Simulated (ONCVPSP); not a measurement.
**Plane-wave convergence, ONCV potential for Mo**

```
Element                 : molybdenum (Mo)
Generator               : ONCVPSP 4.0.1
Type                    : optimised norm-conserving Vanderbilt (ONCV)
Functional              : LDA (Perdew-Wang 92)
Relativity              : fully relativistic
Frozen core             : [Kr]
Valence charge          : 6
Reference configuration : 4d5 5s1
Partial waves           : 5s: rc 2.45 bohr, ncon 4, nbas 9, qcut 2.7 1/bohr, 1 projector; p scattering state at 0.12 Ha: rc 2.50 bohr, ncon 4, nbas 7, qcut 2.9 1/bohr, 2 projectors, debl 1.9 Ha; 4d: rc 1.65 bohr, ncon 3, nbas 6, qcut 5.4 1/bohr, local
Local potential         : the d channel
Core correction         : none
```

Open shells are filled in proportion to 2j + 1.

Task: For each optimised wave give the share of its norm inside rc, the residual kinetic energy above qcut (Ha) and the cutoffs (Ha) for errors of 10, 1, 0.1 and 0.01 mHa per electron.

Result:

```csv
wave,norm inside rc,residual KE,10 mHa,1 mHa,0.1 mHa,0.01 mHa
5s,0.197,1.1e-04,1.6,2.6,4.4,36.0
p projector 1 j=3/2,0.202,6.2e-03,1.8,19.3,24.2,35.0
p projector 2 j=3/2,0.165,1.9e-01,28.2,33.6,44.3,69.0
p projector 1 j=1/2,0.215,3.7e-03,1.4,18.1,23.5,33.5
p projector 2 j=1/2,0.165,1.4e-01,27.3,33.2,43.4,66.9
4d j=5/2,0.436,3.0e-03,12.5,23.2,49.4,95.3
4d j=3/2,0.447,3.2e-03,12.6,24.4,50.0,96.8
```

The occupied waves need 24 Ha and 50 Ha for 1 and 0.1 mHa. Note: ghosts flagged at negative energy: s at -74.3 eV; GHOST(+) flagged for p3/2 at 50.5 eV, p1/2 at 50.7 eV, p3/2 at 433.9 eV. A true bound ghost makes a file unfit for plane-wave use. 4 of 4 tests not solved or not reliable.

The ONCVPSP run behind this took 2.9 s of wall time on one thread (processor not recorded).
